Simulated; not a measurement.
Born–Oppenheimer molecular dynamics of CH5NSSi (9 atoms, charge 0, multiplicity 1). It starts at the highest image of a converged band. Of that band: Neighbouring images differ by up to 1.5 eV, so the band resolves the path poorly. A vibrational analysis at the climbing image gives one clearly imaginary mode, 1574i cm⁻¹: a first-order saddle point.

Method: RKS PBE0-D4/def2-SVP.

```json
{
 "ensemble": "NVE (velocity Verlet)",
 "time step": "0.5 fs",
 "steps asked": "200",
 "starting velocities drawn for": "100 K",
 "seed": "7383"
}
```

Frames 1 fs apart, positions in Å, forces in eV/Å.

Velocities at 10.0 fs (Å/ps):

```
Si 0.03 0.03 -0.32
N 3.76 1.15 -1.67
C -4.31 -9.15 -0.75
S -1.44 -0.66 0.84
H 5.03 -5.22 0.13
H -5.81 -0.14 -2.92
H 1.46 6.54 6.85
H 6.05 -9.14 0.07
H 37.34 121.28 10.33
```

```xyz
9
Properties=species:S:1:pos:R:3:forces:R:3 time_fs=10.0 energy_less_start_eV=-0.853 T=1045
Si 0.205 1.400 0.263 -0.17 0.27 0.71
N -0.348 -0.281 0.344 1.17 0.42 -0.87
C 0.075 -1.184 -0.552 -0.45 -3.40 0.07
S -0.400 -2.812 -0.521 -1.02 -0.21 0.83
H -0.159 1.983 -1.037 -0.05 0.10 -0.34
H -0.611 2.032 1.359 0.29 0.06 -0.15
H 1.686 1.569 0.488 -0.30 -0.15 0.01
H -0.925 -0.634 1.118 -0.02 -0.16 -0.35
H 0.763 -1.742 -1.306 0.55 3.07 0.09
9
Properties=species:S:1:pos:R:3:forces:R:3 time_fs=11.0 energy_less_start_eV=-1.354 T=1598
Si 0.205 1.400 0.263 -0.15 0.28 0.80
N -0.344 -0.280 0.342 1.13 0.35 -0.89
C 0.070 -1.194 -0.552 -0.68 -3.71 0.50
S -0.402 -2.813 -0.520 -1.01 -0.03 0.77
H -0.154 1.978 -1.039 -0.05 0.12 -0.38
H -0.616 2.032 1.355 0.29 0.06 -0.16
H 1.686 1.575 0.495 -0.32 -0.15 0.00
H -0.919 -0.644 1.116 0.08 -0.05 -0.51
H 0.803 -1.606 -1.296 0.71 3.12 -0.13
9
Properties=species:S:1:pos:R:3:forces:R:3 time_fs=12.0 energy_less_start_eV=-1.948 T=2252
Si 0.205 1.400 0.263 -0.17 0.29 0.75
N -0.339 -0.278 0.339 1.01 0.10 -0.91
C 0.065 -1.208 -0.553 -0.63 -3.49 0.81
S -0.404 -2.814 -0.519 -0.83 0.19 0.58
H -0.149 1.974 -1.044 -0.03 0.11 -0.35
H -0.617 2.033 1.350 0.26 0.07 -0.14
H 1.683 1.579 0.502 -0.28 -0.14 -0.01
H -0.912 -0.654 1.110 0.11 0.08 -0.54
H 0.850 -1.440 -1.286 0.56 2.79 -0.20
9
Properties=species:S:1:pos:R:3:forces:R:3 time_fs=13.0 energy_less_start_eV=-2.496 T=2852
Si 0.205 1.401 0.263 -0.20 0.28 0.58
N -0.333 -0.276 0.336 0.79 -0.31 -0.90
C 0.060 -1.224 -0.552 0.24 -2.52 0.52
S -0.406 -2.814 -0.517 -0.54 0.31 0.30
H -0.145 1.972 -1.052 0.00 0.08 -0.25
H -0.616 2.034 1.343 0.21 0.10 -0.09
H 1.677 1.583 0.509 -0.21 -0.13 -0.01
H -0.904 -0.664 1.098 0.03 0.20 -0.40
H 0.902 -1.248 -1.279 -0.32 1.99 0.25
9
Properties=species:S:1:pos:R:3:forces:R:3 time_fs=14.0 energy_less_start_eV=-2.769 T=3149
Si 0.205 1.401 0.264 -0.23 0.28 0.31
N -0.327 -0.275 0.332 0.53 -0.81 -0.86
C 0.054 -1.242 -0.552 1.70 -0.57 -0.17
S -0.408 -2.815 -0.516 -0.28 0.24 0.02
H -0.141 1.970 -1.063 0.03 0.04 -0.11
H -0.614 2.036 1.336 0.13 0.13 -0.01
H 1.669 1.585 0.516 -0.09 -0.11 0.00
H -0.896 -0.671 1.083 -0.15 0.28 -0.11
H 0.950 -1.037 -1.268 -1.64 0.53 0.93
9
Properties=species:S:1:pos:R:3:forces:R:3 time_fs=15.0 energy_less_start_eV=-2.625 T=2993
Si 0.205 1.401 0.265 -0.27 0.27 0.01
N -0.321 -0.274 0.328 0.25 -1.32 -0.77
C 0.050 -1.261 -0.551 2.79 1.90 -0.56
S -0.411 -2.815 -0.514 -0.08 0.02 -0.21
H -0.137 1.968 -1.075 0.07 -0.01 0.05
H -0.610 2.040 1.328 0.04 0.15 0.07
H 1.661 1.585 0.522 0.04 -0.09 0.01
H -0.889 -0.676 1.066 -0.36 0.32 0.23
H 0.983 -0.821 -1.249 -2.48 -1.24 1.18
9
Properties=species:S:1:pos:R:3:forces:R:3 time_fs=16.0 energy_less_start_eV=-2.164 T=2488
Si 0.204 1.402 0.265 -0.28 0.26 -0.29
N -0.314 -0.274 0.323 -0.04 -1.79 -0.60
C 0.049 -1.278 -0.551 3.10 4.07 -0.46
S -0.413 -2.816 -0.513 0.05 -0.27 -0.38
H -0.132 1.967 -1.086 0.10 -0.05 0.19
H -0.605 2.045 1.321 -0.05 0.17 0.14
H 1.652 1.585 0.529 0.16 -0.07 0.03
H -0.886 -0.678 1.052 -0.52 0.34 0.50
H 0.993 -0.617 -1.219 -2.50 -2.67 0.86
9
Properties=species:S:1:pos:R:3:forces:R:3 time_fs=17.0 energy_less_start_eV=-1.591 T=1857
Si 0.204 1.403 0.266 -0.26 0.25 -0.54
N -0.307 -0.276 0.318 -0.40 -2.19 -0.26
C 0.049 -1.292 -0.551 2.83 5.49 -0.08
S -0.415 -2.816 -0.512 0.13 -0.52 -0.50
H -0.126 1.965 -1.095 0.11 -0.07 0.30
H -0.601 2.052 1.316 -0.13 0.16 0.20
H 1.646 1.585 0.536 0.25 -0.04 0.04
H -0.888 -0.677 1.042 -0.56 0.39 0.60
H 0.979 -0.438 -1.181 -1.98 -3.47 0.24
9
Properties=species:S:1:pos:R:3:forces:R:3 time_fs=18.0 energy_less_start_eV=-1.060 T=1272
Si 0.203 1.403 0.266 -0.20 0.23 -0.70
N -0.301 -0.279 0.312 -0.83 -2.48 0.26
C 0.052 -1.302 -0.551 2.42 6.27 0.24
S -0.418 -2.817 -0.511 0.21 -0.66 -0.57
H -0.119 1.962 -1.102 0.10 -0.06 0.37
H -0.599 2.060 1.313 -0.18 0.13 0.22
H 1.641 1.584 0.544 0.30 -0.02 0.06
H -0.894 -0.671 1.038 -0.45 0.45 0.50
H 0.946 -0.292 -1.141 -1.36 -3.87 -0.37
9
Properties=species:S:1:pos:R:3:forces:R:3 time_fs=19.0 energy_less_start_eV=-0.646 T=816
Si 0.203 1.404 0.266 -0.11 0.21 -0.74
N -0.295 -0.283 0.307 -1.29 -2.55 0.90
C 0.057 -1.306 -0.551 1.97 6.48 0.43
S -0.420 -2.818 -0.510 0.29 -0.64 -0.62
H -0.111 1.959 -1.105 0.08 -0.04 0.37
H -0.598 2.069 1.311 -0.20 0.08 0.20
H 1.640 1.583 0.552 0.29 -0.01 0.07
H -0.906 -0.662 1.039 -0.25 0.49 0.28
H 0.900 -0.183 -1.105 -0.78 -4.02 -0.89
9
Properties=species:S:1:pos:R:3:forces:R:3 time_fs=20.0 energy_less_start_eV=-0.386 T=528
Si 0.202 1.405 0.266 -0.02 0.18 -0.63
N -0.290 -0.289 0.302 -1.72 -2.32 1.60
C 0.064 -1.306 -0.551 1.56 6.20 0.45
S -0.422 -2.819 -0.509 0.40 -0.46 -0.65
H -0.103 1.955 -1.105 0.04 0.00 0.31
H -0.598 2.080 1.312 -0.18 0.01 0.14
H 1.641 1.581 0.560 0.23 -0.01 0.06
H -0.919 -0.648 1.043 -0.02 0.47 0.04
H 0.847 -0.113 -1.076 -0.29 -4.07 -1.32
9
Properties=species:S:1:pos:R:3:forces:R:3 time_fs=21.0 energy_less_start_eV=-0.293 T=425
Si 0.202 1.406 0.266 0.06 0.15 -0.38
N -0.286 -0.297 0.298 -2.06 -1.74 2.29
C 0.072 -1.300 -0.550 1.22 5.58 0.28
S -0.424 -2.820 -0.508 0.54 -0.15 -0.68
H -0.094 1.952 -1.102 0.01 0.04 0.21
H -0.601 2.090 1.313 -0.13 -0.07 0.05
H 1.645 1.580 0.570 0.12 -0.02 0.03
H -0.933 -0.629 1.047 0.18 0.35 -0.17
H 0.791 -0.081 -1.061 0.07 -4.15 -1.64
```

Of the whole run (100 fs, mean temperature of the second half 1517 K): The conserved energy stayed within 2.6 meV per atom of its start (net change -0.11 meV per atom), so there is no drift, though single steps change it by up to 26 meV in the whole system, a sign of fast motions only just resolved. The system heated up, since it started high on the potential surface and ran downhill. A run of 0.1 ps of so small a system gives no equilibrium averages. The orbitals stay closed-shell, which can raise the energy where a bond breaks towards radicals; this wasn't checked here.

The run took 5.9 min on 2 threads of Arm Neoverse V2, on a shared host, peak memory 0.17 GiB.
